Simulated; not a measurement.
`[F][GeH2][SH]`. The species carries charge 0 and has multiplicity 1.

```json
{"atom": "F1", "x (Å)": "1.511", "y (Å)": "1.101", "z (Å)": "-0.011"}
{"atom": "Ge2", "x (Å)": "0.454", "y (Å)": "-0.282", "z (Å)": "0.040"}
{"atom": "S3", "x (Å)": "-1.536", "y (Å)": "0.348", "z (Å)": "0.733"}
{"atom": "H4", "x (Å)": "0.419", "y (Å)": "-0.809", "z (Å)": "-1.397"}
{"atom": "H5", "x (Å)": "1.036", "y (Å)": "-1.235", "z (Å)": "1.085"}
{"atom": "H6", "x (Å)": "-1.885", "y (Å)": "0.877", "z (Å)": "-0.451"}
```

Question: What are the harmonic wavenumbers in cm⁻¹ at PBE0-D4/def2-TZVP (finite differences of forces, unscaled)? (Estimate.)

Answer: The calculation gave: 173, 203, 424, 475, 662, 692, 769, 807, 848, 2181, 2201, 2716.

Question: Is this a minimum?

Answer: Yes, all 12 modes are real.

Question: Give the ideal-gas thermochemistry at 298.15 K and 1 bar (rigid rotor, harmonic oscillator; point group C1, symmetry number 1).

Answer: Zero-point energy 72.7 kJ/mol; H(298) − E = 88.3 kJ/mol; entropy 306.6 J/(mol·K), of which translation 169.2, rotation 106.5, vibration 30.9; G(298) − E = -3.1 kJ/mol.

Question: And at 400, 500, 600, 800 and 1000 K?

Answer: 
| T (K) | H − E (kJ/mol) | S (J/mol/K) | G − E (kJ/mol) |
| --- | --- | --- | --- |
| 400 | 96.6 | 330.5 | -35.6 |
| 500 | 105.6 | 350.6 | -69.7 |
| 600 | 115.3 | 368.2 | -105.7 |
| 800 | 136.1 | 398.1 | -182.4 |
| 1000 | 158.3 | 422.8 | -264.5 |

Question: Rotational constants (cm⁻¹)?

Answer: 0.4162, 0.1104, 0.09208.

Wall-clock times of runs on this molecule (6 atoms): PBE0-D4/def2-TZVP relaxation, 16 s; PBE0-D4/def2-TZVP vibrational analysis, 48 s. They ran on 2 threads (processor not recorded). The program was a development build.
